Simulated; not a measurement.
Harmonic frequencies (cm⁻¹) at PBE0-D4/def2-TZVP from the program: 63, 76, 111, 145, 308, 373, 468, 483, 570, 578, 618, 842, 930, 932, 1954, 2235, 2255, 2265.

Problem. Which molecule is it?
A. `[OH][SnH2][Br]`
B. `[F][SnH3]`
C. `[CH3][Sn]([F])([F])[I]`
D. `[F][SnH]([SiH3])[Cl]`

Solution. D.

Wall times of runs on species here: PBE0-D4/def2-TZVP vibrational analysis (4 runs), 22 s to 2.1 min each. They ran on 2 to 4 threads of Arm Neoverse V2 (where recorded). Some shared hosts; development build.
